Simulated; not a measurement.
Results of a calculation; reference values are marked as such.
Valence configurations of the actinium ion Ac2+ (all share [Rn]). Level of theory: Dirac Kohn-Sham, PBE, spin-unpolarised, spherical densities, point nucleus; open shells fill j = l - 1/2 first (a radial shooting solver on a logarithmic mesh with Libxc functionals). Energies are relative to 7s1; eigenvalues in eV.

valence      E (eV)  e(5f5/2)  e(6d3/2)  e(7p1/2)  e(7s1/2)
7s1           0.000         -         -         -   -14.640
7p1           3.574         -         -   -11.554         -
6d0.5 7p0.5   1.796         -   -14.405   -10.974         -
6d1           0.147         -   -13.577         -         -
5f1           2.195    -9.952         -         -         -
6d0.5 7s0.5   0.043         -   -14.091         -   -14.236

NIST lists [Rn] 7s1 as the ground configuration; this level of theory agrees among the configurations tried. The energies are those of spherical spin-averaged densities, not of single terms.

Time and hardware: 6 timed runs behind this took 0.22 to 0.26 s of wall time each (median 0.23 s), on one thread (processor not recorded).
